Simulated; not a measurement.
Reactions of AlFGeH6Si, SMILES `F[SiH2][AlH][GeH3]`.

Isolated molecules relaxed with PBE0-D4/def2-TZVP; ΔE leaves out vibrations. CCSD(T)/CBS adds triple-zeta CCSD(T) − MP2 to the extrapolated MP2 energy (def2 sets, frozen cores). This one scheme is used for every species. Elements past krypton have def2 core potentials. For Ge, Sn outer-core shells are correlated without core-valence functions, which leaves a few kJ/mol of doubt a bond. Scalar relativity is left out up to krypton. Each species was taken in one conformer, which may not be the lowest.

(1) Order these by ΔE at CCSD(T)/CBS, lowest first. (Estimate.)
A. `F[SiH2][AlH][GeH3]` + `COC=O` → `[CH3][AlH][SiH2]F` + `O=C[O][GeH3]`
B. `F[SiH2][AlH][GeH3]` + `FC[CH](F)[SnH3]` → `F[SiH2][CH](F)[SnH3]` + `F[CH2][AlH][GeH3]`
C. `F[SiH2][AlH][GeH3]` + H₂ → `[SiH3][AlH][GeH3]` + H–F
D. `F[SiH2][AlH][GeH3]` + HCl → `F[SiH2][AlH][Cl]` + GeH₄
E. `F[SiH2][AlH][GeH3]` + `OCO` → `OCO[SiH2]F` + `[AlH2][GeH3]`
F. `F[SiH2][AlH][GeH3]` + H₂ → `F[SiH2][AlH2]` + GeH₄
G. `F[SiH2][AlH][GeH3]` + ethane → `[CH3][AlH][GeH3]` + `C[SiH2]F`
H. `F[SiH2][AlH][GeH3]` + `C=NC(F)N[SiH3]` → `C=N[CH](F)[GeH3]` + `F[SiH2][AlH][NH][SiH3]`

Largest T1 diagnostic: 0.015, for `COC=O`.

## Answers

(1) D (-137.1 kJ/mol), E (-111.0 kJ/mol), A (-86.1 kJ/mol), H (-71.0 kJ/mol), G (-61.0 kJ/mol), B (+4.7 kJ/mol), F (+15.0 kJ/mol), C (+92.9 kJ/mol).

Wall times of runs on species here (2 to 13 atoms): PBE0-D4/def2-TZVP relaxation (23 runs), 0.15 s to 1.7 min each on 2 to 4 threads, plus one NVIDIA H100 GPU for 2 of the runs; PBE0-D4/def2-TZVP vibrational analysis (14 runs), 0.15 s to 7.1 min each on 2 threads. They ran on various AMD EPYC, Arm Neoverse and Intel Xeon processors (where recorded). Some hosts and some GPUs were shared with other jobs. The program was a development build.
